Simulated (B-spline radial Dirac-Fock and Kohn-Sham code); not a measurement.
**Total and shell-resolved photoionisation of H**

System: neutral hydrogen, 1s1.

Input of the calculation (task.json; shells as n, l, electrons):

```json
{"items": [{
  "Z": 1,
  "q": 0,
  "cfg": [[1, 0, 1]],
  "A": 1,
  "rrms": 0.8783,
  "do": ["binding", "quiet", "photo"],
  "hv": [33.3, 65.8, 69.7, 71.7, 130.0, 145.0, 241.0, 368.0, 549.0, 827.0, 1880.0, 1890.0, 4710.0, 6570.0, 7380.0, 12800.0, 19700.0, 23500.0, 27100.0, 63000.0, 70500.0, 110000.0, 111000.0, 138000.0]
}]}
```

Run with: `python xray_run.py task.json out`

The computed values come from a B-spline atomic structure program: relativistic photoionisation of the one electron in the potential of the finite nucleus, all multipoles.

Computed thresholds (eV): K 13.61.

```csv
photon energy (eV),total (b),K (%),tabulated (b)
33.3,521900,100.0,–
65.8,69520,100.0,–
69.7,58390,100.0,–
71.7,53590,100.0,–
130,8560,100.0,–
145,6079,100.0,–
241,1211,100.0,–
368,308.7,100.0,–
549,83.38,100.0,–
827,21.50,100.0,–
1880,1.370,100.0,1.372
1890,1.346,100.0,1.348
4710,0.06036,100.0,0.06034
6570,0.01931,100.0,0.01930
7380,0.01296,100.0,0.01297
12800,0.001951,100.0,0.001952
19700,0.0004412,100.0,0.0004415
23500,0.0002401,100.0,0.0002402
27100,0.0001468,100.0,0.0001469
63000,8.027e-06,100.0,8.012e-06
70500,5.458e-06,100.0,5.445e-06
110000,1.197e-06,100.0,1.191e-06
111000,1.161e-06,100.0,1.155e-06
138000,5.574e-07,100.0,5.535e-07
```

Tabulated values: Elam, Ravel and Sieber (2002) photoabsorption table (xraylib 4.2).

**Question.** With what power of the photon energy does the total fall between 111000 and 138000 eV?

**Answer.** As E^-3.37. The non-relativistic Born limit for an s electron far above threshold is E^-3.5; near threshold and at relativistic energies the fall is slower.

Run: 1.8 s of CPU time on 1 thread of Neoverse-N1 (shared host), peak memory 0.27 GiB.
